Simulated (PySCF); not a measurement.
Here is a job for PySCF.
```python
from pyscf import gto, scf, mcscf
import numpy

mol = gto.Mole()
mol.atom = '''
    Ge    0.24000316   -0.64438944    0.66206643
    Br    0.71467650    1.10464555   -0.71119700
    O    -1.28672712   -1.31931992    0.17908214
    C    -2.53190976   -0.67332330   -0.00470692
    H     1.15662723   -1.79935645    0.40846963
    H     0.22906086   -0.09049872    2.07286525
    H    -2.43543732    0.20991897   -0.64236325
    H    -2.96621520   -0.37536333    0.95191773
    H    -3.19253886   -1.39233327   -0.48953549
'''
mol.basis = 'sto-3g'
mol.verbose = 3
mol.build()

mf = scf.RHF(mol)
mf.kernel()
mc = mcscf.CASSCF(mf, 4, 2)
mc.fix_spin_(ss=0.0)
mc = mc.state_average_([0.5, 0.5])
mc.kernel()
```

Question: What does this run give for the SCF-reference HOMO-LUMO gap, number of basis functions, total energy of the lowest state, SCF-reference HOMO energy, SCF-reference Mulliken (on the basis functions themselves) charges in atom order, SCF-reference dipole moment?

Answer: 
```
Property                                                                                                                                                           Value
--------------------------------------------------------------------------------  --------------------------------------------------------------------------------------
SCF-reference HOMO-LUMO gap                                                                                                                                     17.36 eV
number of basis functions                                                                                                                                             51
total energy of the lowest state                                                                                                                         -4710.644342 Ha
SCF-reference HOMO energy                                                                                                                                       -8.37 eV
SCF-reference Mulliken (on the basis functions themselves) charges in atom order  Ge1 0.78, Br2 -0.25, O3 -0.43, C4 -0.06, H5 -0.11, H6 -0.12, H7 0.06, H8 0.05, H9 0.07
SCF-reference dipole moment                                                                                                                                       1.85 D
```
